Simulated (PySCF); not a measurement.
ClTl, triplet, at a GFN2-xTB geometry (such geometries of metal compounds can be far from the true shape) (a higher spin typed on purpose: for a closed-shell molecule this is an excited state) (core potentials on Tl); SCAN/def2-SVP in PySCF.

A correct input:

The PySCF input:
```python
from pyscf import gto, scf, dft

mol = gto.M(
    atom='''
Tl   -0.00000000   -0.00000000   -0.52953298
Cl    0.00000000    0.00000000    2.52306893
''',
    basis='def2-svp',
    ecp={'Tl': 'def2-svp'},
    spin=2,
    verbose=4,
)

mf = dft.UKS(mol)
mf.xc = 'scan'
mf.kernel()
```

It converges to -632.57415 Eh.

Edit:
```diff
 mf = dft.UKS(mol)
-mf.xc = 'scan'
+mf.xc_code = 'scan'
 mf.kernel()
```

Q: Predict the outcome of the edited job.

A: The functional was set on a name that is no attribute, so the default LDA ran. The run doesn't converge: `SCF not converged.`.

Edit:
```diff
 mf.xc = 'scan'
+mf.disp = 'd3-bj'
 mf.kernel()
```

Q: Predict the outcome of the edited job.

A: The dispersion key is misspelt. The program stops before any SCF cycle: `ValueError: Unknown dispersion version d3-bj.`.

Edit:
```diff
 mf.xc = 'scan'
+mf.max_cycle = 3
 mf.kernel()
```

Q: What does the program do after this edit?

A: max_cycle is too small for the SCF. The run doesn't converge: `SCF not converged.`.

Edit:
```diff
     ecp={'Tl': 'def2-svp'},
-    spin=2,
 )
```

Q: Predict the outcome of the edited job.

A: spin was left out for an open shell. The run ends without an error, but with the wrong result: -632.70492 Eh against -632.57415 Eh for the correct input (-82.1 kcal/mol). Signs: electrons (alpha, beta) 19, 19 in place of 20, 18; <S^2> 0.00 in place of 2.01.
